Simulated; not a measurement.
All-electron atom: neutral lawrencium in [Hg] 5f14 6p5 7s2 7p2 (not the ground configuration).

Calculated with a radial shooting solver on a logarithmic mesh with Libxc functionals: Dirac Kohn-Sham, PBEsol, spin-unpolarised, spherical densities, finite nucleus; open shells are shared between the two j in proportion to 2j + 1; Fermi nuclear charge, rms radius 5.95 fm (estimated from 0.836 A^(1/3) + 0.57 fm).

Energy parts (hartree):
total: -37716.4973
kinetic: 49629.5065
electron-nucleus: -100558.9949
Hartree: 13798.2261
exchange-correlation: -585.2350

Orbitals (lengths in bohr, moments of r in powers of bohr; <r^-3> diverges for s and p1/2):
orbital,occ.,eigenvalue (hartree),<r^-3>,small-component weight
1s1/2,2,-5630.488,-,1.67e-01
2s1/2,2,-1100.216,-,4.03e-02
2p1/2,2,-1067.336,-,4.06e-02
2p3/2,4,-816.4617,53690,3.25e-02
3s1/2,2,-287.5222,-,1.40e-02
3p1/2,2,-271.9569,-,1.41e-02
3p3/2,4,-212.4776,14010,1.16e-02
3d3/2,4,-187.9976,2523,1.15e-02
3d5/2,6,-176.8453,1800,1.10e-02
4s1/2,2,-78.04505,-,5.32e-03
4p1/2,2,-70.68592,-,5.23e-03
4p3/2,4,-54.32389,3933,4.30e-03
4d3/2,4,-42.73865,681.1,4.08e-03
4d5/2,6,-39.88730,470.7,3.87e-03
4f5/2,6,-24.61599,123.8,3.52e-03
4f7/2,8,-23.81002,113.9,3.44e-03
5s1/2,2,-18.48815,-,1.89e-03
5p1/2,2,-15.37722,-,1.79e-03
5p3/2,4,-11.02251,1038,1.42e-03
5d3/2,4,-6.47706,155.8,1.19e-03
5d5/2,6,-5.84008,105.2,1.11e-03
6s1/2,2,-2.89201,-,4.68e-04
6p1/2,1.66667,-1.93199,-,3.83e-04
6p3/2,3.33333,-1.22759,155.4,2.62e-04
5f5/2,6,-0.79203,16.03,6.46e-04
5f7/2,8,-0.69291,14.25,6.13e-04
7s1/2,2,-0.31370,-,6.43e-05
6d3/2,0,-0.24384,10.62,1.10e-04
6d5/2,0,-0.20268,6.562,9.48e-05
7p1/2,0.666667,-0.14785,-,3.89e-05
7p3/2,1.33333,-0.09026,12.63,2.59e-05

The highest occupied level is 7p3/2 at -2.456 eV. The configuration is held as typed, so some empty levels lie below it. The density falls to 0.001 e/bohr^3 at r = 5.52 bohr.

The calculation behind this took 0.23 s (wall time) on one thread of Arm Neoverse V2. The host was shared with other jobs.
